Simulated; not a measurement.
Task: Coulomb parameter of the 3d shell of the copper ion Cu3+ in the model configuration [Ar] 3d7 4p1, as a second difference U = [E(n + 1) + E(n - 1) - 2 E(n)] / (1)^2 with all orbitals relaxed. "Bare": the charge of the atom changes with n. "Screened": the 4p shell takes up the change at fixed total charge, which measures U(3d,3d) + U(4p,4p) - 2 U(3d,4p). All-electron calculation, Dirac Kohn-Sham, PBE, spin-unpolarised, spherical densities, finite nucleus; open shells are shared between the two j in proportion to 2j + 1; Fermi nuclear charge, rms radius 3.8823 fm. Program: a radial shooting solver on a logarithmic mesh with Libxc functionals. Estimate both.

Result: U(bare) = 21.762 eV, U(screened by 4p) = 6.963 eV.

Time and hardware: 5 timed runs behind this took 0.08 to 0.1 s of wall time each (median 0.1 s), on one thread (processor not recorded).
